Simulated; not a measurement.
`[GaH2][I]` + `CC[SiH2]S` → `S[SiH2][GaH2]` + `CCI`  (formal exchange of groups at a Ga–I bond)

Computed with an electronic-structure code on PBE0-D4/def2-TZVP structures; ΔE is electronic, products minus reactants. CCSD(T)/CBS adds triple-zeta CCSD(T) − MP2 to the extrapolated MP2 energy (def2 sets, frozen cores). DFT in def2-TZVPP. def2 core potentials past Kr. For Ga, I outer-core shells are correlated without core-valence functions, which leaves a few kJ/mol of doubt a bond. Scalar relativity is left out up to krypton. Each species was taken in one conformer, which may not be the lowest.

```tsv
level	ΔE (kcal/mol)
CAM-B3LYP-D4	39.6
CCSD(T)/def2-SVP	40.8
SCS-MP2/def2-TZVPP	39.7
MP2/CBS(def2)	40.1
```

Q: What does CCSD(T)/CBS give? (Best estimate.)

A: the program gave: +38.2 kcal/mol. The listed levels differ from it by 1.4, 2.6, 1.5, 1.9 kcal/mol.

Largest T1 diagnostic among the species: 0.013.

From r2SCAN to r2SCAN0 (25 % exact exchange), in def2-TZVPP and without D4, ΔE moves by +1.7 kcal/mol. Leaving LDA and LC-ωPBE aside and taking each functional with its dispersion term where it has one, the values, not all of them listed here, spread over 5.7 kcal/mol, from revPBE-D4 to BHLYP-D4. LDA lies +1.0 kcal/mol from PBE without D4. At CCSD(T), def2-SVP lies +2.6 kcal/mol from the extrapolated value and def2-TZVPP +0.3 kcal/mol.

CCSD(T)/CBS has its own doubt, a few kJ/mol and more with outer-core shells, so smaller differences from it don't rank the levels.

Wall-clock times of runs on species here (4 to 12 atoms): revPBE-D4/def2-TZVPP single point (4 runs), 0.7 to 2.2 s each; LC-wPBE/def2-TZVPP single point (3 runs), 1.4 to 2.8 s each; B3LYP-D4/def2-TZVPP single point (4 runs), 1.9 to 4.9 s each; PBE0-D4/def2-TZVP vibrational analysis (4 runs), 29 s to 2.6 min each. They ran on 2 to 4 threads of various AMD EPYC, Arm Neoverse and Intel Xeon processors (where recorded). Some hosts were shared, and the program was a development build.
